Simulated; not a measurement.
The same ligand exchange along the group B, Al, Ga, In.

Gas-phase electronic energies from the program, PBE0-D4/def2-TZVP geometries. CCSD(T)/CBS adds triple-zeta CCSD(T) − MP2 to the extrapolated MP2 energy (def2 sets, frozen cores). This one scheme is used for every species. Functionals use def2-TZVPP. def2 core potentials past Kr. For Ga, In outer-core shells are correlated without core-valence functions, which leaves a few kJ/mol of doubt a bond. Scalar relativity is left out up to krypton. One conformer a species, not always the lowest.

| reaction | r2SCAN-D4 (kJ/mol) | CCSD(T)/def2-SVP (kJ/mol) | RPA@PBE/def2-TZVPP (kJ/mol) | CCSD/CBS(def2) (kJ/mol) |
| --- | --- | --- | --- | --- |
| `OB(Cl)Cl` + CH₃SH → `CSB(Cl)Cl` + H₂O | 49 | 69 | 53 | 51 |
| `[OH][Al]([Cl])[Cl]` + CH₃SH → `C[S][Al]([Cl])[Cl]` + H₂O | 27 | 32 | 32 | 27 |
| `[OH][Ga]([Cl])[Cl]` + CH₃SH → `C[S][Ga]([Cl])[Cl]` + H₂O | -37 | -22 | -28 | -38 |
| `[OH][In]([Cl])[Cl]` + CH₃SH → `C[S][In]([Cl])[Cl]` + H₂O | -66 | -59 | -58 | -67 |

(1) Give the CCSD(T)/CBS values in the same order. (An estimate is asked.)

Largest T1 diagnostic: 0.014, for `[OH][In]([Cl])[Cl]`.

## Answers

(1) The program gave: 45, 23, -41, -68 kJ/mol.

Wall times of runs on species here (3 to 8 atoms): CCSD(T)/def2-SVP single point (10 runs), 0.15 to 9 s each; PBE0-D4/def2-TZVP vibrational analysis (10 runs), 0.8 s to 4.3 min each. They ran on 2 to 4 threads of various AMD EPYC, Arm Neoverse and Intel Xeon processors (where recorded). Some hosts were shared, and the program was a development build.
